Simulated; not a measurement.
Cost and result up the ladder for Cu(CNMe)(SH) (C2H4CuNS) (9 atoms). The state is a singlet with charge 0. Geometry: PBE0-D4/def2-SVP.

```xyz
9

C     0.100   -0.124   -0.276
C     0.289    1.079    1.989
Cu   -0.015   -0.982   -1.897
N     0.182    0.421    0.752
S    -0.088   -1.978   -3.802
H     1.325    1.414    2.146
H     0.006    0.397    2.804
H    -0.376    1.955    2.007
H    -1.424   -2.182   -3.724
```

The program on 2 threads of AMD EPYC 9R45 on a shared host. Times are rough, and most runs start from the orbitals of an earlier one. PBE0-D4/def2-TZVP serves as the yardstick here, not as an exact answer. Differences are given only for rows in sets of like size (and for xTB, whose basis is part of the method), since another set adds its own error. Binding counts from free atoms at the same level (C triplet, Cu doublet, N quartet, S triplet, H doublet; other spins of the atoms weren't run), without zero-point energy or a counterpoise term.

Correlated methods freeze 17 core orbitals. The rows differ in basis, and correlated rows in double-zeta sets carry the largest basis error. No other spin state of charge 0 was run. Another isomer (singlet) lies 0.59 eV lower at PBE0-D4/def2-TZVP; other spin states weren't run for this one.

Correlated methods converge slowly with the basis, most of all in double-zeta sets.

```csv
level,functions,wall time,binding energy per atom (eV),difference from PBE0-D4/def2-TZVP (eV),remarks
PBE-D4/def2-SVP,111,0.65 s,4.03,–,–
PBE0-D4/def2-SVP,111,0.9 s,3.88,–,–
HF/def2-TZVP,199,1.2 s,2.55,-1.27,–
PBE-D4/def2-TZVP (with forces),199,1.5 s,3.96,0.14,–
MP2/def2-TZVP,199,1.6 s,3.76,-0.06,test for broken spin undecided
PBE0-D4/def2-TZVP,199,1.8 s,3.82,0.00,–
r2SCAN-D4/def2-TZVP,199,2.2 s,3.85,0.03,–
r2SCANh-D4/def2-TZVP,199,2.6 s,3.80,-0.02,–
B97M-V/def2-TZVP,199,4.4 s,3.83,0.01,–
CCSD(T)/def2-SVP,111,4.6 s,3.59,–,–
```
